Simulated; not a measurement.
Numerical settings for the protactinium ion Pa69+, [Ar] 3d4. Method: scalar-relativistic Kohn-Sham, PBE, spin-unpolarised, spherical densities, point nucleus; computed with a radial shooting solver on a logarithmic mesh with Libxc functionals. The defaults (mesh step 0.008 in ln r, mesh end at 40 bohr or more with all orbitals vanishing there, Anderson mixing 0.5 over 9 steps, residual threshold near 1e-9 with the energy settled to 1e-9 hartree or 1e-11 of itself, here a cap of 70 iterations) give E = -22018.357 hartree and 3d at -8222.2 eV in 13 iterations. Run on one thread of a shared host, so times are rough (Arm Neoverse V2): 0.07 s of CPU time, 0.07 s wall, 13 iterations on 2476 mesh points. Changes against that run (0 stands for a change within the tolerance of the run):

mesh step in ln r 0.08: iterations 2; converged no; E (mhartree) diverged; CPU (s) 0.01
mesh step in ln r 0.012: iterations 13; converged yes; E (mhartree) 0; e(3d) (meV) 0; CPU (s) 0.05
mesh step in ln r 0.03: iterations 13; converged yes; E (mhartree) +0.00467; e(3d) (meV) 0; CPU (s) 0.02
mesh end (bohr) 3: iterations 13; converged yes; E (mhartree) 0; e(3d) (meV) 0; CPU (s) 0.07
mesh end (bohr) 8: iterations 13; converged yes; E (mhartree) 0; e(3d) (meV) 0; CPU (s) 0.07
residual threshold 0.01: iterations 8; converged yes; E (mhartree) 0; e(3d) (meV) +0.137; CPU (s) 0.05
residual threshold 0.1: iterations 8; converged yes; E (mhartree) 0; e(3d) (meV) +0.137; CPU (s) 0.05
mixing 0.2: iterations 15; converged yes; E (mhartree) 0; e(3d) (meV) 0; CPU (s) 0.08
linear mixing, mixing 0.05: iterations 70; converged no; E (mhartree) -305; e(3d) (meV) -5.26e+04; CPU (s) 0.41
linear mixing, mixing 1: iterations 12; converged yes; E (mhartree) 0; e(3d) (meV) 0; CPU (s) 0.07
mixing history 2: iterations 23; converged yes; E (mhartree) 0; e(3d) (meV) 0; CPU (s) 0.11
iteration cap 2: iterations 2; converged no; E (mhartree) +2.06e+04; e(3d) (meV) -1.59e+06; CPU (s) 0.02

No run marked as converged misses the energy by more than 1 mhartree. A mesh that ends early acts as a hard wall.
